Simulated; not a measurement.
Reaction (ligand exchange at a B–C bond): `CNBC=S` + H–F → `CNBF` + `C=S`

Gas-phase electronic energies from the program, PBE0-D4/def2-TZVP geometries. CBS: MP2 limit from def2 TZ/QZ plus the TZ coupled-cluster correction, frozen cores. This one scheme is used for every species. Each species was taken in one conformer, which may not be the lowest.

| species | SCS-MP2/def2-TZVPP energy (Eh) |
| --- | --- |
| `CNBC=S` | -556.78747 |
| H–F | -100.33020 |
| `CNBF` | -220.27591 |
| `C=S` | -436.88806 |

(1) Work out ΔE.

Largest T1 diagnostic among the species: 0.016.

Answers

(1) ΔE = (-220.27591) + (-436.88806) − (-556.78747) − (-100.33020) = -0.04630 Eh = -121.6 kJ/mol. CCSD(T)/CBS gives -113.6 kJ/mol.

In def2-TZVPP, CCSD(T) changes the Hartree–Fock value by +30.1 kJ/mol (the triples alone add +4.7 kJ/mol) and MP2 changes it by +34.6 kJ/mol. The D4 term adds +11.2 kJ/mol with B3LYP and +6.3 kJ/mol with PBE0; it sums over pairs of atoms, weighted by their polarisabilities, and B3LYP, whose exchange is more repulsive, gets the larger term.

B3LYP here is the variant with VWN-RPA as its local correlation; programs differ in this.

Wall times of runs on species here (2 to 11 atoms): PBE0-D4/def2-TZVPP single point (4 runs), 0.15 to 2.7 s each on 2 to 4 threads; PBE0-D4/def2-TZVP vibrational analysis (3 runs), 1.2 s to 1.8 min each on 2 threads. They ran on AMD EPYC 7R13 or Arm Neoverse V1 (where recorded). Some hosts were shared with other jobs. The program was a development build.
